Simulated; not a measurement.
The numbers below are computed, except where a source is named.
Species: Es. Configuration: [Rn] 5f11 7s2. Level of theory: Dirac Kohn-Sham, LB94 model potential, spin-unpolarised, spherical densities, finite nucleus; open shells fill j = l - 1/2 first; Fermi nuclear charge, rms radius 5.85 fm (estimated from 0.836 A^(1/3) + 0.57 fm) (a radial shooting solver on a logarithmic mesh with Libxc functionals).

X-ray form factor f0, the Fourier transform of the density (f0(0) = 99):

sin(theta)/lambda (1/angstrom)  f0 (electrons)
0.05                                    97.554
0.1                                     93.955
0.15                                    89.414
0.2                                     84.590
0.25                                    79.759
0.3                                     75.097
0.4                                     66.727
0.5                                     59.810
0.6                                     54.135
0.8                                     45.374
1                                       38.862
1.25                                    32.605
1.5                                     27.565
2                                       20.063

Time and hardware: the run behind this took 5.5 s of wall time on one thread (processor not recorded).
